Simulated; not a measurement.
Reactions of C$_{3}$H$_{7}$BSi, SMILES `BC([SiH3])C#C`.

Computed with an electronic-structure code on PBE0-D4/def2-TZVP structures; ΔE is electronic, products minus reactants. CCSD(T)/CBS adds triple-zeta CCSD(T) − MP2 to the extrapolated MP2 energy (def2 sets, frozen cores). This one scheme is used for every species. Functionals use def2-TZVPP. For As, Ge, Se outer-core shells are correlated without core-valence functions, which leaves a few kJ/mol of doubt a bond. Scalar relativity is left out up to krypton. Each species was taken in one conformer, which may not be the lowest.

```tsv
reaction	r2SCAN-D4 (kcal/mol)	MP2/CBS(def2) (kcal/mol)	B2PLYP (kcal/mol)	CCSD/CBS(def2) (kcal/mol)
`BC([SiH3])C#C` + `CO[SiH2]N` → `BN[SiH2]OC` + `C#CC[SiH3]`	-26.8	-26.3	-28.3	-27.2
`BC([SiH3])C#C` + `B1CO1` → `[SiH3]B1CO1` + `BCC#C`	4.9	7.5	4.5	4.6
`BC([SiH3])C#C` + `[OH][GeH3]` → `B[O][GeH3]` + `C#CC[SiH3]`	-29.8	-29.2	-31.8	-30.4
`BC([SiH3])C#C` + `CC(F)([SiH3])[SiH3]` → `BC(C)(F)[SiH3]` + `C#CC([SiH3])[SiH3]`	-3.8	-2.6	-2.3	-1.8
`BC([SiH3])C#C` + H₂ → `BC[SiH3]` + acetylene	-8.4	-7.7	-10.7	-11.3
`BC([SiH3])C#C` + `C1[SiH2][AsH]1` → `[SiH3][As]1C[SiH2]1` + `BCC#C`	-5.6	-6.6	-5.7	-6.3
`BC([SiH3])C#C` + `[SiH3][SeH]` → `C#C[Se][SiH3]` + `BC[SiH3]`	3.8	3.3	3.0	4.2
`BC([SiH3])C#C` + `NC(Cl)=[Se]` → `[SiH3]NC(Cl)=[Se]` + `BCC#C`	-6.2	-7.9	-8.1	-8.3
`BC([SiH3])C#C` + `CCN` → `BNCC` + `C#CC[SiH3]`	-33.0	-32.5	-34.3	-32.9
`BC([SiH3])C#C` + `C=C[SiH2]N` → `C=C[SiH2]N[SiH3]` + `BCC#C`	-8.6	-9.5	-10.6	-10.9
```

Give the CCSD(T)/CBS values in the same order. (Estimate.)

The program gave: -26.9, 5.2, -30.0, -2.2, -10.0, -6.2, 3.8, -7.9, -32.7, -10.0 kcal/mol.

Largest T1 diagnostic: 0.016, for `[SiH3]B1CO1`.

Wall-clock times of runs on species here (2 to 14 atoms): PBE0-D4/def2-TZVPP single point (25 runs), 0.05 to 6.5 s each; PBE0-D4/def2-TZVP vibrational analysis (20 runs), 0.15 s to 5.3 min each. They ran on 2 to 4 threads of various AMD EPYC, Arm Neoverse and Intel Xeon processors (where recorded). Some hosts were shared with other jobs. The program was a development build.
